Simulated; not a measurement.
Problem. The mean radii <r> (bohr) of the occupied orbitals of an atom or ion are listed with their occupations. Method: Dirac Kohn-Sham, LDA (Slater exchange, VWN5 correlation), spin-unpolarised, spherical densities, finite nucleus; Fermi nuclear charge, rms radius of each element as measured or else 0.836 A^(1/3) + 0.57 fm; computed with a radial shooting solver on a logarithmic mesh with Libxc functionals.

| orbital | occ. | <r> |
|---|---|---|
| 1s1/2 | 2 | 0.009494 |
| 2s1/2 | 2 | 0.03889 |
| 2p1/2 | 2 | 0.02993 |
| 2p3/2 | 4 | 0.04370 |
| 3s1/2 | 2 | 0.1034 |
| 3p1/2 | 2 | 0.09527 |
| 3p3/2 | 4 | 0.1198 |
| 3d3/2 | 4 | 0.1020 |
| 3d5/2 | 6 | 0.1086 |
| 4s1/2 | 2 | 0.2220 |
| 4p1/2 | 2 | 0.2170 |
| 4p3/2 | 4 | 0.2617 |
| 4d3/2 | 4 | 0.2528 |
| 4d5/2 | 6 | 0.2645 |
| 4f5/2 | 6 | 0.2434 |
| 4f7/2 | 8 | 0.2489 |
| 5s1/2 | 2 | 0.4376 |
| 5p1/2 | 2 | 0.4433 |
| 5p3/2 | 4 | 0.5303 |
| 5d3/2 | 4 | 0.5584 |
| 5d5/2 | 6 | 0.5839 |
| 6s1/2 | 2 | 0.8859 |
| 6p1/2 | 2 | 0.9392 |
| 5f5/2 | 6 | 0.6668 |
| 5f7/2 | 8 | 0.6827 |
| 6p3/2 | 4 | 1.166 |
| 6d3/2 | 4 | 1.487 |
| 7s1/2 | 2 | 2.180 |
| 6d5/2 | 6 | 1.602 |
| 7p1/2 | 0.666667 | 2.699 |
| 7p3/2 | 1.33333 | 3.935 |

Name the element and its charge. Open shells, if any, are shared by 2j + 1.

Solution. Z = 114, flerovium, charge 0: Fl in [Rn] 5f14 6d10 7s2 7p2. The 1s radius gives Z: for a bare nucleus <r> = (2 gamma + 1)/(2Z) with gamma = sqrt(1 - (Z/c)^2), 0.009254 bohr for Z = 114, and screening makes it slightly larger (0.009494 here). The occupations add up to 114, and the charge is Z minus that.

The calculation behind this took 0.31 s of wall time on one thread (processor not recorded).
